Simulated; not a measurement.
The numbers below are computed, except where a source is named.
Pu+, configuration [Rn] 5f6 7s1.

Code: a radial shooting solver on a logarithmic mesh with Libxc functionals. Model: non-relativistic Kohn-Sham, TPSS, spin-polarised, spherical densities, point nucleus; open shells are filled with parallel spins first (spin-orbit coupling, left out, can overturn this in heavy ions); meta-GGA in the generalised Kohn-Sham scheme; relativity is left out, which matters for an element this heavy.

Energy parts (eV):
| part | energy |
|---|---|
| total | -735042.85 |
| kinetic | 734898.55 |
| electron-nucleus | -1743501.14 |
| Hartree | 285818.41 |
| exchange-correlation | -12258.68 |

Orbitals (lengths in bohr, moments of r in powers of bohr; <r^-3> diverges for s and p1/2):
orbital  occ.  eigenvalue (eV)       <r^4>      <r^2>  <r^-3>
1s up       1        -105102.7   3.003e-07  0.0003454       -
1s down     1        -105102.7   3.003e-07  0.0003454       -
2s up       1        -18305.31  0.00004684   0.005296       -
2s down     1        -18305.28  0.00004684   0.005296       -
2p up       3        -17718.82  0.00002902   0.003888   30080
2p down     3        -17718.80  0.00002902   0.003888   30080
3s up       1        -4646.184    0.001497    0.03180       -
3s down     1        -4645.358    0.001496    0.03180       -
3p up       3        -4358.779    0.001296    0.02900    6839
3p down     3        -4358.026    0.001296    0.02899    6840
3d up       5        -3823.759   0.0008243    0.02190    1247
3d down     5        -3823.211   0.0008240    0.02190    1248
4s up       1        -1186.773     0.02846     0.1418       -
4s down     1        -1186.568     0.02845     0.1418       -
4p up       3        -1052.990     0.02918     0.1421    1782
4p down     3        -1052.738     0.02916     0.1421    1782
4d up       5        -804.0322     0.03006     0.1404   299.3
4d down     5        -803.6562     0.03003     0.1404   299.1
4f up       7        -459.0776     0.02993     0.1307   77.87
4f down     7        -458.3822     0.02983     0.1306   77.86
5s up       1        -261.5951      0.4984     0.5974       -
5s down     1        -258.7614      0.4931     0.5941       -
5p up       3        -209.3914      0.6021     0.6506   425.3
5p down     3        -206.2756      0.5953     0.6465   430.0
5d up       5        -118.0385      0.9834     0.8087   59.67
5d down     5        -114.3684      0.9769     0.8041   60.50
6s up       1         -41.8965       13.30      3.036       -
6s down     1         -39.2394       14.33      3.146       -
6p up       3         -27.5716       22.65      3.883   64.91
6p down     3         -25.4126       24.82      4.059   59.93
5f up       6         -15.1415       7.308      1.860   7.822
5f down     0         -11.3241       9.655      2.049   7.563
7s up       1          -7.7224       652.9      21.19       -

The highest occupied level is 7s up at -7.722 eV. The configuration is held as typed, so some empty levels lie below it. Summed over all electrons, <r^2> = 80.37 bohr^2, which gives a Langevin (diamagnetic) susceptibility term of -63.7 x 10^-6 cm^3/mol. Virial ratio -V/T = 2.00020. For comparison, the ionisation energy in NIST's Atomic Spectra Database is 11.5 eV (semi-empirical). In exact Kohn-Sham theory the highest level is minus the ionisation energy, but local and semilocal functionals leave it too shallow, through self-interaction and a potential that decays too fast; potentials with the right tail come closer.

Timing: the run behind this took 0.26 s on one thread of Arm Neoverse V2. The host was shared, so the time is rough.
